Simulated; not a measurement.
Species: V2+. Configuration: [Ne] 3s2 3p5 3d3 4d1 (not the ground configuration). All-electron calculation, scalar-relativistic Kohn-Sham, revPBE, spin-unpolarised, spherical densities, finite nucleus; Fermi nuclear charge, rms radius 3.6002 fm. Program: a radial shooting solver on a logarithmic mesh with Libxc functionals.

Normalised radial functions P(r) = r R(r), r in bohr:

r	2s
0.002187	0.1406
0.002894	0.1822
0.003799	0.2332
0.005027	0.2985
0.006651	0.3784
0.0088	0.4734
0.01155	0.5786
0.01528	0.6946
0.02022	0.8061
0.02676	0.8912
0.03512	0.9166
0.04647	0.8396
0.06148	0.6092
0.0807	0.2060
0.1068	-0.3820
0.1413	-1.0539
0.1869	-1.6287
0.2454	-1.8900
0.3246	-1.7331
0.4296	-1.2296
0.5684	-0.6487
0.746	-0.2476
0.9871	-0.0590
1.306	-0.0080
1.728	-0.0005
2.268	0.0000
3.001	0.0000
3.971	0.0000
5.212	0.0000
6.896	0.0000
9.125	0.0000
12.07	0.0000

2s: eigenvalue -632.46 eV, 1 radial node at r = 0.0898 bohr, <r> = 0.308 bohr, 90 % of the charge inside 0.478 bohr.

The calculation behind this took 0.11 s of wall time on one thread (processor not recorded).
